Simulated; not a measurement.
A CCSD(T) single point on C2H9NSSi (`C[Si](C)(N)S`).

```yaml
crystal:
  periodic: [false, false, false]
  atoms:
    - {symbol: C, position_ang: [-1.691359, 0.286772, 0.111103]}
    - {symbol: Si, position_ang: [0.148197, 0.184035, -0.159985]}
    - {symbol: C, position_ang: [0.890696, -1.336286, 0.617952]}
    - {symbol: N, position_ang: [0.885669, 1.573016, 0.528985]}
    - {symbol: S, position_ang: [0.555889, 0.168565, -2.287572]}
    - {symbol: H, position_ang: [-1.923435, 0.273388, 1.179350]}
    - {symbol: H, position_ang: [-2.202739, -0.554679, -0.362721]}
    - {symbol: H, position_ang: [-2.097540, 1.204221, -0.321366]}
    - {symbol: H, position_ang: [0.677290, -1.362249, 1.689884]}
    - {symbol: H, position_ang: [1.974188, -1.354922, 0.478712]}
    - {symbol: H, position_ang: [0.485084, -2.243851, 0.164266]}
    - {symbol: H, position_ang: [0.506264, 2.485346, 0.329961]}
    - {symbol: H, position_ang: [1.889901, 1.617889, 0.602066]}
    - {symbol: H, position_ang: [-0.111003, -0.970345, -2.541834]}
basis:
  gaussian: {orbitals: def2-TZVPP}
correlation: {method: ccsd_t}
```

```sh
$ dft run in.yaml --threads 4 --pin off --events-out ev --progress --plain --max-ram 10444MiB
```

Output of the program, abridged:

```
Functional definition: HF
1720 factors; integrals over basis functions are off by at most 1.4e-3 eV
mean field evaluation 1: about -22364.3014 eV, gradient 4.6e1 eV
mean field evaluation 2: about -22364.5419 eV, gradient 4.6e1 eV
mean field evaluation 4: about -22369.4424 eV, gradient 4.2e0 eV
mean field evaluation 8: about -22369.5189 eV, gradient 2.7e-1 eV
mean field evaluation 16: about -22369.5194 eV, gradient 2.0e-6 eV
mean field -22369.51937948 eV, -822.0646745911 hartree, gradient 2.0e-6 eV, S^2 0.000000; 0 other end points of the search recorded, 0 dependent functions left out
13 core orbitals not correlated: weight in the atoms' cores, before any rotation towards them, 1.000 or more for the frozen orbitals, at most 0.000 for the correlated occupied ones
reference -22369.51937948 eV, -822.0646745911 hartree; 16, 16 occupied and 274, 274 virtual orbitals, 1720 factors
second order -23.82667583 eV of doubles, -0.00000000 eV of singles
cycle   1  -24.82237408 eV  change    -1.0e0 eV  update   9.5e-2
cycle   2  -25.38261962 eV  change   -5.6e-1 eV  update   2.7e-2
cycle   3  -25.46690460 eV  change   -8.4e-2 eV  update   1.1e-2
cycle   4  -25.46173421 eV  change    5.2e-3 eV  update   2.6e-3
cycle   5  -25.46123836 eV  change    5.0e-4 eV  update   1.0e-3
cycle   6  -25.46119584 eV  change    4.3e-5 eV  update   3.1e-4
cycle   7  -25.46107375 eV  change    1.2e-4 eV  update   1.2e-4
cycle   8  -25.46107845 eV  change   -4.7e-6 eV  update   4.0e-5
cycle   9  -25.46108473 eV  change   -6.3e-6 eV  update   1.3e-5
perturbative correction -1.02896592 eV, -0.0378138003 hartree
Total energy: -22396.00943014 eV, -823.0381659972 hartree
```

Hardware: 4 threads of an Arm Neoverse V1 on a shared host. Wall time 15 min, peak host memory 3.9 GiB.

The correlation energy is -26.490 eV, 3.9 % of it from (T); the T1 diagnostic reads 0.0099.
